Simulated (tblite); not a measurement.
C4H3F2O2 (doublet state).
Z-matrix (Å and degrees, GFN2-xTB geometry), rows numbered from 1:
```
O 
C   1  1.3260
C   2  1.3887  1  131.02
F   3  1.3318  2  124.33  1    -0.20
C   3  1.3799  2  109.14  1  -178.98
C   5  1.4848  3  105.87  2    -3.38
F   6  1.3938  5  111.88  3  -110.91
O   2  1.3690  1  118.93  3  -178.22
H   1  0.9672  2  109.51  3  -177.44
H   5  1.0667  3  128.94  2  -177.48
H   6  1.0997  5  116.84  3   129.11
```

Computed with GFN2-xTB (tblite): harmonic, unscaled wavenumbers at the GFN2-xTB geometry, gas phase. The method is semi-empirical: single wavenumbers can be off by several per cent or more. One conformer, not necessarily the lowest. Open shells enter through the occupations alone, without spin polarisation, and single modes of such species can be off by tens of per cent.

Harmonic wavenumbers (cm⁻¹): 118.0, 175.2, 256.5, 327.5, 346.3, 399.4, 469.3, 496.5, 529.2, 578.5, 591.5, 749.9, 814.6, 883.8, 953.3, 1031.1, 1062.2, 1155.2, 1174.6, 1251.3, 1262.9, 1329.2, 1484.3, 1613.6, 2874.5, 3226.3, 3486.0.

A = 3297, B = 1827, C = 1268 MHz; mass 121.010 u (most abundant isotopes); point group C1, symmetry number 1; spin multiplicity 2.

Q: Zero-point energy?

A: ½Σν̃ = 14320 cm⁻¹ = 40.94 kcal/mol.

Q: What is S at 500 K and 1 bar for an ideal gas of classical rigid rotors and harmonic oscillators?

A: Translation 42.88, rotation 29.67, vibration 27.89, spin (R ln 2) 1.38: S = 101.8 cal/(mol K).

Q: And Cp and H(500 K) − H(0)?

A: Cp = 39.13 cal/(mol K), of which vibrations give 31.18 (their classical limit is 27 R = 53.7); H(500 K) − H(0) = 11.93 kcal/mol without the zero-point energy, 7.95 from vibrations.

Q: What must be added to the electronic energy to get the Gibbs energy at 500 K and 1 bar?

A: ZPE + [H(500 K) − H(0)] − T·S = 40.94 + 11.93 − 50.91 = 1.96 kcal/mol.

Q: Which modes carry the vibrational entropy at 500 K?

A: 118.0 cm⁻¹: 4.14; 175.2 cm⁻¹: 3.37; 256.5 cm⁻¹: 2.64; 327.5 cm⁻¹: 2.18; 346.3 cm⁻¹: 2.07; 399.4 cm⁻¹: 1.82 cal/(mol K); the other 21 give 11.68 together.

Q: Blend soft modes into free rotors: weight 1/[1 + (100 cm⁻¹/ν̃)⁴] for the oscillator and the rest for a rotor with moment μB/(μ + B), μ = h/(8π²ν), B = 10⁻⁴⁴ kg m². What vibrational entropy results?

A: 27.52 cal/(mol K) in place of 27.89, which changes −T·S at 500 K by +0.19 kcal/mol.

Hindered rotation and anharmonicity are outside this model. Other conformers, if any are populated, would add a mixing term that is left out. The structure is chiral; the term R ln 2 for an equal mix with its mirror image is left out.

The GFN2-xTB harmonic vibrations run behind this (11 atoms in its input) took 0.19 s of wall time on one thread of Intel Xeon 6975P-C. The host was shared, so the time is rough.
